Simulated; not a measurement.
Minus the highest occupied eigenvalue as an estimate of the ionisation energy, Th to Th19+. The LB94 potential has the -1/r tail that LDA and GGA lack but no energy functional. Method: Dirac Kohn-Sham, LB94 model potential, spin-unpolarised, spherical densities, finite nucleus; open shells fill j = l - 1/2 first; Fermi nuclear charge, rms radius 5.7848 fm; computed with a radial shooting solver on a logarithmic mesh with Libxc functionals.

| species | configuration | HOMO | -e(HOMO) (eV) | <r> (bohr) | IE, NIST (eV) | kind |
|---|---|---|---|---|---|---|
| Th | [Rn] 6d2 7s2 | 6d3/2 | 6.707 | 2.92 | 6.307 | exp. |
| Th+ | [Rn] 6d1 7s2 | 7s1/2 | 13.750 | 3.61 | 12.1 | exp. |
| Th2+ | [Rn] 5f1 6d1 | 6d3/2 | 19.354 | 2.74 | 18.32 | semi-emp. |
| Th3+ | [Rn] 5f1 | 5f5/2 | 29.964 | 1.53 | 28.65 | exp. |
| Th4+ | [Rn] | 6p3/2 | 59.646 | 1.86 | 58 | theory |
| Th5+ | [Hg] 6p5 | 6p3/2 | 71.904 | 1.82 | 69 | theory |
| Th6+ | [Hg] 6p4 | 6p3/2 | 84.646 | 1.77 | 82 | theory |
| Th7+ | [Hg] 6p3 | 6p3/2 | 97.862 | 1.73 | 95 | theory |
| Th8+ | [Hg] 6p2 | 6p1/2 | 122.55 | 1.55 | 118 | theory |
| Th9+ | [Hg] 6p1 | 6p1/2 | 137.76 | 1.52 | 133 | theory |
| Th10+ | [Hg] | 6s1/2 | 173.24 | 1.40 | 165 | theory |
| Th11+ | [Xe] 4f14 5d10 6s1 | 6s1/2 | 190.33 | 1.37 | 181 | theory |
| Th12+ | [Xe] 4f14 5d10 | 5d5/2 | 263.25 | 0.912 | 262 | theory |
| Th13+ | [Xe] 4f14 5d9 | 5d5/2 | 287.80 | 0.899 | 285 | theory |
| Th14+ | [Xe] 4f14 5d8 | 5d5/2 | 312.87 | 0.887 | 310 | theory |
| Th15+ | [Xe] 4f14 5d7 | 5d5/2 | 338.46 | 0.875 | 336 | theory |
| Th16+ | [Xe] 4f14 5d6 | 5d5/2 | 364.54 | 0.864 | 362 | theory |
| Th17+ | [Xe] 4f14 5d5 | 5d5/2 | 391.11 | 0.854 | 389 | theory |
| Th18+ | [Xe] 4f14 5d4 | 5d3/2 | 427.11 | 0.824 | 424 | theory |
| Th19+ | [Xe] 4f14 5d3 | 5d3/2 | 455.17 | 0.815 | 451 | theory |

Reference values: NIST Atomic Spectra Database (exp. = measured, semi-emp. = semi-empirical, theory = theoretical value adopted there). Spin polarisation and multiplet splitting are left out.

Beside tabulated values, note that spin-unpolarised runs miss the spin-polarisation part of the exchange energy of open shells.

Time and hardware: 20 timed runs behind this needed 0.15 to 3.5 s of wall time each (median 0.17 s), on one thread (processor not recorded).
